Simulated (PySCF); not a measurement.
## How methods differ on the fine-structure interval of Mt⁹⁰⁺

Mt⁹⁰⁺ [Ar] 3d1 [3d3/2^1, M_J = 3/2] → Mt⁹⁰⁺ [Ar] 3d1 [3d5/2^1, M_J = 5/2], as a difference of total energies. Computed with PySCF 2.14 in an uncontracted even-tempered set (14 s from 42 bohr⁻², ratio 2.8; 13 p from 54 bohr⁻², ratio 2.8; 8 d from 54 bohr⁻², ratio 2.8; 3 f from 170 bohr⁻², ratio 3), with the two-component X2C-1e Hamiltonian. Correlated levels: [Ne] frozen; the 58 highest virtual spinors dropped. "Screened" scales the spin-orbit matrix elements by Boettger's factors to mimic the two-electron term; Breit and QED terms are absent.

```tsv
method	fine-structure interval (cm⁻¹)
GHF (screened spin-orbit)	3763300
GMP2 (screened spin-orbit)	3765100
GHF (bare spin-orbit)	4152900
```
